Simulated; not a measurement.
The numbers below are computed, except where a source is named.
Se4+, 30 electrons, occupied as [Ar] 3d10 4s2. Code: a radial shooting solver on a logarithmic mesh with Libxc functionals. Model: Dirac Kohn-Sham, PBE, spin-unpolarised, spherical densities, finite nucleus; Fermi nuclear charge, rms radius 4.14 fm.

Spin-orbit splittings of the eigenvalues, e(l+1/2) - e(l-1/2), with zeta = 2 splitting/(2l+1) and mean radii in bohr:

shell  occ.  splitting (eV)  zeta (eV)  <r> j=l-1/2  <r> j=l+1/2
2p        6           41.78      27.85       0.1685       0.1723
3p        6           5.889      3.926       0.5814       0.5918
3d       10          0.9051     0.3620       0.6212       0.6252
4p        0          0.6743     0.4495        1.780        1.803

The calculation behind this took 0.14 s (wall time) on one thread (processor not recorded).
